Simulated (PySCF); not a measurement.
## Correlation energy of Bh⁶²⁺ (bohrium, charge +62)

Starting occupation: [Kr] 4d9, 4d3/2 with m_j = -3/2, -1/2, +1/2, +3/2, 4d5/2 with m_j = -3/2, -1/2, +1/2, +3/2, +5/2. Calculation: PySCF 2.14, in an uncontracted even-tempered set (16 s from 11 bohr⁻², ratio 2.8; 14 p from 15 bohr⁻², ratio 2.8; 9 d from 15 bohr⁻², ratio 2.8; 3 f from 61 bohr⁻², ratio 3); X2C-1e with screened-nucleus spin-orbit coupling, Gaussian nucleus. Frozen: [Ar] 3d10; 17 electrons correlated; the 88 highest virtual spinors left out.

MP2 pair energies summed by pair of shells (mhartree):

```tsv
pair	energy	share (%)
4d3/2-4d5/2	-75.49	22.2
4d5/2-4p3/2	-42.42	12.5
4d5/2-4d5/2	-41.04	12.1
4d3/2-4p3/2	-33.69	9.9
4d3/2-4d3/2	-30.97	9.1
4d5/2-4p1/2	-17.71	5.2
4d5/2-4s1/2	-17.33	5.1
4p1/2-4p3/2	-15.26	4.5
4d3/2-4s1/2	-14.28	4.2
4d3/2-4p1/2	-13.50	4.0
4p3/2-4p3/2	-12.53	3.7
4p3/2-4s1/2	-11.35	3.3
4p1/2-4s1/2	-6.66	2.0
4p1/2-4p1/2	-4.62	1.4
4s1/2-4s1/2	-3.47	1.0
```

Total MP2 correlation energy: -340.31 mhartree.

At this charge the one-electron X2C treatment keeps the bare 1/r₁₂, with no two-electron picture change or Breit term. The effect here is smaller than on the frozen 1s shell.
